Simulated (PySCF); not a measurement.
Geometry (Å), X unknown:
| atom | x | y | z |
| --- | --- | --- | --- |
| X1 | 0.01 | 0.00 | -1.26 |
| C2 | 0.05 | -0.02 | 1.21 |
| N3 | 0.02 | -0.02 | 2.38 |
| C4 | -0.02 | -0.02 | 3.78 |
| H5 | 0.48 | 0.87 | 4.18 |
| H6 | 0.48 | -0.92 | 4.17 |
| H7 | -1.07 | -0.02 | 4.12 |
| C8 | 2.18 | 0.01 | -1.56 |
| H9 | 2.41 | -0.05 | -2.64 |
| H10 | 2.65 | -0.85 | -1.07 |
| H11 | 2.63 | 0.94 | -1.17 |
| C12 | -1.09 | 1.88 | -1.46 |
| H13 | -1.16 | 2.17 | -2.52 |
| H14 | -0.58 | 2.70 | -0.93 |
| H15 | -2.11 | 1.79 | -1.06 |
| C16 | -1.09 | -1.87 | -1.49 |
| H17 | -2.06 | -1.83 | -0.97 |
| H18 | -0.52 | -2.73 | -1.09 |
| H19 | -1.29 | -2.07 | -2.55 |

Total charge 0, multiplicity 1, PBE0-D3(BJ)/def2-SVP geometry.

GIAO shieldings of the other atoms, PBE0, x2c-TZVPall-2c with free s on X and pcSseg-1 elsewhere, two-component X2C with screened spin–orbit coupling, gas phase (PySCF).

```tsv
atoms	spin-free (ppm)	with spin–orbit (ppm)
N3	82.4	83.6
C2	19.6	23.9
C4	158.2	158.8
C8/C12/C16	197.5	194.7
H5/H6/H7	28.01	28.00
H9/H10/H11/H13/H14/H15/H17/H18/H19	31.71	31.64
```

The difference holds spin–orbit coupling.

Question: What is X, and roughly what is its own shielding with spin–orbit coupling?

Answer: X is indium (In); σ = 3501 ppm at X1. The compound is In(CNMe)Me3, C5H12InN.

Timing: of two timed runs behind this (inputs of 19 atoms), the shorter took 1.8 min of wall time and the longer 5 min, on one thread of Arm Neoverse V2. The hosts were shared, so the times are rough.
